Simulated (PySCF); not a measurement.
## Finite-field polarisability of F⁻ (fluorine, charge -1)

[Ne], closed-shell 1S. Calculation: PySCF 2.14, in aug-cc-pCVQZ-DK; the spin-free X2C one-electron Hamiltonian (Gaussian nucleus). Frozen: 1s2. Energy changes in a uniform field (μhartree):

```json
{"axis": "x", "F (au)": "0.0049", "HF": "-98.909", "MP2": "-129.329", "CCSD": "-119.755", "CCSD(T)": "-127.092"}
{"axis": "x", "F (au)": "0.0098", "HF": "-395.946", "MP2": "-517.845", "CCSD": "-479.503", "CCSD(T)": "-508.925"}
```

**Question.** Derive α along x at CCSD(T) from the two fields.

**Answer.** With ΔE = −αF²/2 − γF⁴/24, α = −(16 ΔE(F) − ΔE(2F))/(6F²) = 10.58 bohr³.

**Question.** And the mean polarisability at each level?

**Answer.** HF 8.237, MP2 10.77, CCSD 9.972, CCSD(T) 10.58 bohr³.

The polarisability of an anion needs two sets of diffuse s and p functions; this basis lacks them, so these values show the method and not the converged property.
